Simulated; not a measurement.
Program: an electronic-structure code. Geometries: PBE0-D4/def2-TZVP. ΔE: electronic, gas phase. CBS: MP2 limit from def2 TZ/QZ plus the TZ coupled-cluster correction, frozen cores. This one scheme is used for every species. DFT in def2-TZVPP. One conformer a species, not always the lowest.

Reaction (formal exchange of groups at the Si–C bond): `N#CC[SiH3]` + `BNC` → `CNB[SiH3]` + `CC#N`

| level | ΔE (kJ/mol) |
| --- | --- |
| CAM-B3LYP-D4 | 8.2 |
| HF/def2-QZVPP | 15.3 |

What does CCSD(T)/CBS give? (Best estimate.)

Computed: +7.2 kJ/mol. The listed levels differ from it by 1.0, 8.1 kJ/mol.

What do rigid-rotor, harmonic-oscillator terms from PBE0-D4/def2-TZVP frequencies (298.15 K, 1 bar) make of the CCSD(T)/CBS value? (Best estimate.)

Computed: ΔZPE = +2.2 kJ/mol, ΔH = +10.8 kJ/mol, ΔS = -3 J/(mol·K), ΔG = +11.8 kJ/mol.

Largest T1 diagnostic among the species: 0.014.

From BLYP to BHLYP (50 % exact exchange), in def2-TZVPP and without D4, ΔE moves by +6.9 kJ/mol. At CCSD(T), def2-SVP lies −6.5 kJ/mol from the extrapolated value and def2-TZVPP −0.9 kJ/mol.

CCSD(T)/CBS has its own doubt, a few kJ/mol and more with outer-core shells, so smaller differences from it don't rank the levels.

Wall times of runs on species here (6 to 12 atoms): CCSD(T)/def2-SVP single point (4 runs), 0.4 to 5.5 s each; PBE0-D4/def2-TZVP vibrational analysis (4 runs), 12 s to 3.5 min each. They ran on 2 to 4 threads of various AMD EPYC, Arm Neoverse and Intel Xeon processors. The hosts were shared, and the program was a development build.
